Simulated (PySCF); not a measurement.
A side-by-side comparison of computed properties.

First species: C5H10F2OSi.
Atom-mapped SMILES: `[CH3:1][C@@H:2]1[CH2:3][SiH2:4][C@@H:5]([F:6])[C@@H:7]([F:8])[O:9]1` (hydrogens: H10, H11, H12 on C1; H13 on C2; H14, H15 on C3; H16, H17 on Si4; H18 on C5; H19 on C7)

Cartesian coordinates in Å at the PBE0-D3(BJ)/def2-SVP level; atoms count from 1:
```
atom  x, y, z in Å
C1     2.2930   -0.6891    0.7282
C2     1.0266   -0.3275   -0.0166
C3     0.6441    1.1458    0.1393
Si4   -1.0527    1.5058   -0.6097
C5    -2.0236   -0.0177   -0.0018
F6    -3.2378   -0.1908   -0.6318
C7    -1.1769   -1.2694   -0.1868
F8    -0.9628   -1.4525   -1.5336
O9     0.0154   -1.2060    0.4916
H10    2.1656   -0.5093    1.8067
H11    2.5334   -1.7518    0.5806
H12    3.1366   -0.0823    0.3692
H13    1.1626   -0.5524   -1.0887
H14    0.6206    1.4044    1.2125
H15    1.4184    1.7789   -0.3243
H16   -1.0150    1.5585   -2.0986
H17   -1.6555    2.7648   -0.0807
H18   -2.2000    0.0827    1.0851
H19   -1.7141   -2.1600    0.1818
```

Second species: C2H11GeNSi.
Structure used (PBE0-D3(BJ)/def2-SVP), in Å, numbered top down from 1:
```
atom  x, y, z in Å
C1    -1.8424   -1.0747   -0.6434
N2    -0.5473   -0.4524   -0.5239
C3    -0.3904    0.7258   -1.3376
Si4    0.4670   -0.7725    0.8515
Ge5    2.7420   -0.2900    0.3275
H6    -2.6686   -0.4304   -0.2777
H7    -2.0614   -1.3193   -1.6995
H8    -1.8767   -2.0154   -0.0735
H9    -1.0818    1.5455   -1.0531
H10    0.6342    1.1225   -1.2665
H11   -0.5789    0.4944   -2.4025
H12    0.3213   -2.2239    1.1832
H13    0.1155   -0.0096    2.1026
H14    3.6603   -0.7897    1.4605
H15    3.1646   -0.9871   -0.9805
H16    2.9940    1.2223    0.1587
```

Levels: PBE0/def2-SVPD for HOMO energy, LUMO energy, HOMO–LUMO gap and static isotropic polarisability; TDDFT PBE0/def2-SVPD for lowest singlet excitation. Geometries: PBE0-D3(BJ)/def2-SVP. All species are isolated and taken at one optimised geometry, non-relativistic unless stated. Electronic properties by PySCF.

The conformers computed, where there is a choice (atom-mapped SMILES and torsion angles):
- `[CH3:1][N:2]([CH3:3])[SiH2:4][GeH3:5]`: C1–N2–Si4–Ge5 158°

The conformers of `C[C@@H]1C[SiH2][C@@H](F)[C@@H](F)O1` aren't listed.

Values for the first species:

```
HOMO energy                     : -7.94 eV
LUMO energy                     : 0.22 eV
HOMO–LUMO gap                   : 8.16 eV
Lowest singlet excitation       : 7.01 eV
Static isotropic polarisability : 89.7 au
```

Problem. Estimate the same properties for the second species, and the change in each.

Solution. 
| property | first | second | second less first |
| --- | --- | --- | --- |
| HOMO energy | -7.94 eV | -6.39 eV | +1.55 eV |
| LUMO energy | 0.22 eV | 0.11 eV | -0.11 eV |
| HOMO–LUMO gap | 8.16 eV | 6.50 eV | -1.66 eV |
| lowest singlet excitation | 7.01 eV | 5.20 eV | -1.81 eV |
| static isotropic polarisability | 89.7 au | 98.0 au | +8.3 au |

On the first: No computed singlet falls in the visible range (750 to 380 nm, 1.65 to 3.26 eV); S1 lies 3.75 eV above its blue end. The principal polarisabilities are 77.8, 90.6 and 100.6 au; their mean is the isotropic value.

On the second: The polarisability is 14.52 Å³ as a volume (1 au = 0.148185 Å³), or 1.29 au for each of the 76 electrons. No computed singlet falls in the visible range (750 to 380 nm, 1.65 to 3.26 eV); S1 lies 1.94 eV above its blue end. Relativistic effects, spin–orbit coupling among them, are left out although an element past zinc is present.

Time and hardware: of two timed runs behind this (TDDFT PBE0/def2-SVPD; inputs of 16 to 19 atoms), the shorter took 35 s of wall time and the longer 7.8 min, on one thread of Arm Neoverse V1. The hosts were shared with other jobs.
